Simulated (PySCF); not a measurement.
## AtCl: script and output

File input.py (PySCF 2.14):

```python
from pyscf import gto, scf, mp

mol = gto.M(
    atom='At 0 0 0; Cl 0 0 2.275',
    basis='def2-svp',
    ecp={'At': 'def2-svp'},
    charge=0,
    spin=0,
    verbose=4,
)
mf = scf.RHF(mol)
mf.kernel()
mp.MP2(mf).kernel()
mf.dip_moment()
print('orbital energies (hartree):', mf.mo_energy[..., max(0, mol.nelec[1]-3):mol.nelec[0]+3].round(4))
```

```bash
$ python input.py
```

It prints (some set-up lines and the per-cycle HOMO/LUMO lines with their warnings removed):

```
PySCF version 2.14.0

[INPUT] Symbol           X                Y                Z      unit          X                Y                Z       unit  Magmom
[INPUT]  1 At     0.000000000000   0.000000000000   0.000000000000 AA    0.000000000000   0.000000000000   0.000000000000 Bohr   0.0
[INPUT]  2 Cl     0.000000000000   0.000000000000   2.275000000000 AA    0.000000000000   0.000000000000   4.299126933386 Bohr   0.0

nuclear repulsion = 98.8572811608791
number of shells = 18
number of NR pGTOs = 97
number of NR cGTOs = 44
basis = def2-svp
ecp = {'At': 'def2-svp'}

******** <class 'pyscf.scf.hf.RHF'> ********
method = RHF
initial guess = minao
damping factor = 0
level_shift factor = 0
DIIS = <class 'pyscf.scf.diis.CDIIS'>
SCF conv_tol = 1e-09
SCF max_cycles = 50
Initial guess from minao.
init E= -688.029666245124
cycle= 1 E= -719.828353345588  delta_E= -31.8  |g|= 1.84  |ddm|= 11.9
cycle= 2 E= -720.496118040219  delta_E= -0.668  |g|= 0.918  |ddm|= 4.68
cycle= 3 E= -720.679836035314  delta_E= -0.184  |g|= 0.0681  |ddm|= 1.27
cycle= 4 E= -720.682013754807  delta_E= -0.00218  |g|= 0.0253  |ddm|= 0.114
cycle= 5 E= -720.682282207296  delta_E= -0.000268  |g|= 0.0072  |ddm|= 0.0407
cycle= 6 E= -720.682326769609  delta_E= -4.46e-05  |g|= 0.00192  |ddm|= 0.0195
cycle= 7 E= -720.682329409307  delta_E= -2.64e-06  |g|= 0.000614  |ddm|= 0.00481
cycle= 8 E= -720.682329729297  delta_E= -3.2e-07  |g|= 6.25e-05  |ddm|= 0.00219
cycle= 9 E= -720.6823297317  delta_E= -2.4e-09  |g|= 5.81e-06  |ddm|= 0.000168
cycle= 10 E= -720.682329731716  delta_E= -1.59e-11  |g|= 8.64e-07  |ddm|= 1.37e-05
Extra cycle  E= -720.682329731717  delta_E= -1.36e-12  |g|= 2.46e-07  |ddm|= 1.65e-06
converged SCF energy = -720.682329731717

******** <class 'pyscf.mp.mp2.RMP2'> ********
nocc = 21, nmo = 44
E(RMP2) = -720.939430080359  E_corr = -0.257100348641422
E(SCS-RMP2) = -720.925761554451  E_corr = -0.243431822733376
E_corr(same-spin) = -0.0751022257342274
E_corr(oppo-spin) = -0.181998122907195
Dipole moment(X, Y, Z, Debye): -0.00000,  0.00000, -1.94984
orbital energies (hartree): [-0.506  -0.36   -0.36    0.0283  0.3908  0.4525]
```

In short: E(SCF) = -720.682330 Eh, 10 cycles, E(MP2) − E(SCF) = -0.25710 Eh, μz(SCF) = -1.95 D.

Wall time 1.4 s on one thread of a shared host.

Stability towards an unrestricted solution was not tested. The bond length is a typed value, not an optimised one.
